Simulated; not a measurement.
`[CH3][Zn-]1[O]C(C(F)(F)F)=CC(C(F)(F)F)=[O+]1` and `C[B-]1(F)OC(C(F)(F)F)=CC(C(F)(F)F)=[O+]1` differ in one atom or group.

PBE0-D4/def2-TZVP geometries, multiplicity 1.

Scalar relativity is left out up to krypton.

| property | `[CH3][Zn-]1[O]C(C(F)(F)F)=CC(C(F)(F)F)=[O+]1` |
| --- | --- |
| HOMO energy (PBE0/def2-TZVPP) / eV | -8.19 |
| LUMO energy (ωB97M-V/def2-TZVPP) / eV | -0.81 |
| size of the dipole moment (ωB97M-V/def2-TZVPP) / D | 0.17 |
| HOMO energy (PBE/def2-TZVPP) / eV | -7.04 |
| HOMO–LUMO gap (B3LYP/def2-TZVPP) / eV | 4.87 |
| size of the dipole moment (PBE/def2-TZVPP) / D | 0.42 |

(1) What does the change do to each property? (Best estimate.)

Answers

(1) The program gave:
```json
{"property": "HOMO energy (PBE0/def2-TZVPP) / eV", "`C[B-]1(F)OC(C(F)(F)F)=CC(C(F)(F)F)=[O+]1`": "-8.78", "shift": "-0.59"}
{"property": "LUMO energy (ωB97M-V/def2-TZVPP) / eV", "`C[B-]1(F)OC(C(F)(F)F)=CC(C(F)(F)F)=[O+]1`": "-1.48", "shift": "-0.67"}
{"property": "size of the dipole moment (ωB97M-V/def2-TZVPP) / D", "`C[B-]1(F)OC(C(F)(F)F)=CC(C(F)(F)F)=[O+]1`": "2.64", "shift": "2.47"}
{"property": "HOMO energy (PBE/def2-TZVPP) / eV", "`C[B-]1(F)OC(C(F)(F)F)=CC(C(F)(F)F)=[O+]1`": "-7.51", "shift": "-0.47"}
{"property": "HOMO–LUMO gap (B3LYP/def2-TZVPP) / eV", "`C[B-]1(F)OC(C(F)(F)F)=CC(C(F)(F)F)=[O+]1`": "4.75", "shift": "-0.12"}
{"property": "size of the dipole moment (PBE/def2-TZVPP) / D", "`C[B-]1(F)OC(C(F)(F)F)=CC(C(F)(F)F)=[O+]1`": "2.45", "shift": "2.03"}
```

With PBE0 the HOMO falls by 0.59 eV and the LUMO falls by 0.71 eV, so the gap narrows by about 0.12 eV. PBE moves the HOMO by -0.47 eV and ωB97M-V by -0.64 eV. Dipoles are sizes alone; their direction can turn.

B3LYP here is the variant with VWN-RPA as its local correlation; programs differ in this.

Wall-clock times of runs on species here (19 to 20 atoms): PBE0-D4/def2-TZVPP single point (2 runs), 2.5 to 7 s each; B97M-V/def2-TZVPP single point (2 runs), 3.2 to 7.5 s each; wB97M-V/def2-TZVPP single point (2 runs), 4.3 to 6.5 s each; PBE0-D4/def2-TZVP relaxation (2 runs), 41 to 65 s each. They ran on one NVIDIA H100 GPU, with 11 threads of AMD EPYC 7R13. The hosts were shared with other jobs. The program was a development build.
